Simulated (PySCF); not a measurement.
2,3,4-trimethyl-2-pentene, C8H16.
InChI=1S/C8H16/c1-6(2)8(5)7(3)4/h6H,1-5H3

Torsions of this conformer, `[CH3:1][C:2]([CH3:3])=[C:4]([CH3:5])[CH:6]([CH3:7])[CH3:8]`: C2–C4–C6–C7 103°.

The closed-shell ground state was solved at several levels (PySCF, density fitting, gas phase, non-relativistic). One conformer (not necessarily the lowest) at the PBE0-D3(BJ)/def2-SVP geometry, without solvent, vibrations or thermal averaging.

```tsv
level	basis functions	total energy (Eh)	HOMO (eV)	LUMO (eV)	gap (eV)	dipole (D)
PBE/pcSseg-1	216	-313.9848	-5.24	-0.21	5.03	0.13
CAM-B3LYP/def2-SVPD	288	-314.0681	-7.61	1.25	8.86	0.12
```

Task: Estimate the row for PBE0/pcSseg-1, a basis of 216 functions; the other rows only guide the guess.

Result: Total energy -314.0415 Eh, HOMO -6.32 eV, LUMO 0.78 eV, gap 7.10 eV, dipole 0.13 D.

Task: Over all these levels, which gives the widest orbital gap and which the narrowest?

Result: CAM-B3LYP/def2-SVPD (range-separated hybrid) has the widest, 8.86 eV, and PBE/pcSseg-1 (GGA) the narrowest, 5.03 eV. Functional and basis both differ between the two, so the spread mixes both effects.

Task: How far do the dipole and the HOMO energy spread over the levels?

Result: The dipole runs from 0.12 to 0.13 D (mean 0.13 D) and the HOMO from -7.61 to -5.24 eV.

Wall-clock times with 24 atoms in the input: PBE0/pcSseg-1 NMR shielding, 32 s; PBE/pcSseg-1 NMR shielding, 45 s; TDDFT CAM-B3LYP/def2-SVPD, 2.9 min. They ran on one thread (processor not recorded). This isn't a like-for-like benchmark.
